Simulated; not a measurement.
Problem. Excited configurations of Np LXXXIV: one electron is placed in a higher orbital outside [He] 2s2 2p5. The ground configuration is [Ne]. Method: Dirac Kohn-Sham, BLYP, spin-unpolarised, spherical densities, finite nucleus; open shells fill j = l - 1/2 first; Fermi nuclear charge, rms radius 5.7436 fm; computed with a radial shooting solver on a logarithmic mesh with Libxc functionals. Excitation = E - E(ground); binding = E(ion) - E, where the ion is the core of charge +84; n* = 84/sqrt(2 binding) in atomic units. These energies are relativistic, and a one-electron ion of charge +84 with no core already has n* below n in this formula (Dirac formula, point nucleus: 3s1/2 2.840, 3d3/2 2.952, 4p1/2 3.827, 4d3/2 3.940, 5p1/2 4.819, 5d3/2 4.932, 5f5/2 4.965, 6d3/2 5.928, 6f5/2 5.960, 7s1/2 6.811, 7p1/2 6.811, 7d3/2 6.924). The quantum defect is therefore taken as that value minus n*, so that it holds no relativistic shift of the bare ion.

| outer orbital | excitation (eV) | binding (eV) | n* | quantum defect | eigenvalue (eV) | <r> (bohr) |
|---|---|---|---|---|---|---|
| 3s1/2 | 13166.4 | 12765.5 | 2.742 | 0.098 | -12684.1 | 0.1329 |
| 3d3/2 | 14775.9 | 11155.9 | 2.934 | 0.018 | -11058.9 | 0.1165 |
| 4p1/2 | 19106.1 | 6825.7 | 3.750 | 0.077 | -6784.7 | 0.2379 |
| 4d3/2 | 19678.1 | 6253.7 | 3.918 | 0.022 | -6212.3 | 0.2370 |
| 5p1/2 | 21665 | 4266.6 | 4.743 | 0.076 | -4244.8 | 0.3882 |
| 5f5/2 | 22031 | 3900.7 | 4.961 | 0.004 | -3875.4 | 0.3664 |
| 6d3/2 | 23182 | 2750.2 | 5.908 | 0.019 | -2737.5 | 0.5856 |
| 6f5/2 | 23227 | 2705.2 | 5.957 | 0.003 | -2690.9 | 0.5601 |
| 7s1/2 | 23807 | 2124.6 | 6.722 | 0.089 | -2117.5 | 0.8036 |
| 7p1/2 | 23821 | 2110.7 | 6.744 | 0.067 | -2103.3 | 0.7977 |
| 7d3/2 | 23922 | 2010.2 | 6.911 | 0.013 | -2002.6 | 0.8146 |

Estimate the row for 5d3/2.

Solution. excitation (eV) 21951; binding (eV) 3981.1; n* 4.911; quantum defect 0.022; eigenvalue (eV) -3958.7; <r> (bohr) 0.3932. The Delta-SCF ionisation energy is 25932 eV (NIST Atomic Spectra Database: 25870 eV, theoretical). Self-interaction in the functional shifts the binding energies and quantum defects, so they are the method's values and not measured ones. Spin polarisation and multiplet splitting are left out, so open shells lie too high by an amount that depends on their filling.

Beside tabulated values, note that spin-unpolarised runs miss the spin-polarisation part of the exchange energy of open shells.

Timing: 14 timed runs behind this took 0.03 to 0.23 s of wall time each (median 0.08 s), on one thread (processor not recorded).
